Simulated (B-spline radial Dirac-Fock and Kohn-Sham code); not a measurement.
**Cf: scattering cross sections and density moments**

System: the Cf atom, [Rn] 5f10 7s2.

Method: relativistic Hartree-Fock (Dirac-Fock) wave functions, averaged over the configuration. Computed with a radial B-spline solver.

| Property | Result |
| --- | --- |
| Sum of ⟨r⟩ | 58.65 bohr |
| Sum of ⟨r²⟩ | 95.49 bohr² |
| Sum of ⟨1/r⟩ | 884.91 per bohr |
| Langevin diamagnetic susceptibility | -75.6 × 10⁻⁶ cm³/mol |
| Lamb shielding (α²/3)Σ⟨1/r⟩ | 15710 ppm |

Coherent scattering is the Thomson cross section weighted by f₀², without anomalous dispersion; incoherent scattering is Klein-Nishina weighted by S. The Lamb formula is the non-relativistic shielding expression. Electron correlation is left out.

```csv
hν (keV),coherent (b),incoherent (b),incoherent per electron (b)
1,6133,1.610,0.0164
2,5622,4.030,0.0411
5,4058,10.26,0.105
8.0478,2975,15.18,0.155
10,2500,17.83,0.182
17.4793,1449,25.49,0.260
20,1241,27.34,0.279
30,735.2,32.42,0.331
50,357.6,37.54,0.383
100,118.1,39.72,0.405
200,35.77,36.33,0.371
500,6.719,27.46,0.280
1000,1.791,20.43,0.208
```

Incoherent scattering overtakes coherent scattering between 100 and 200 keV.
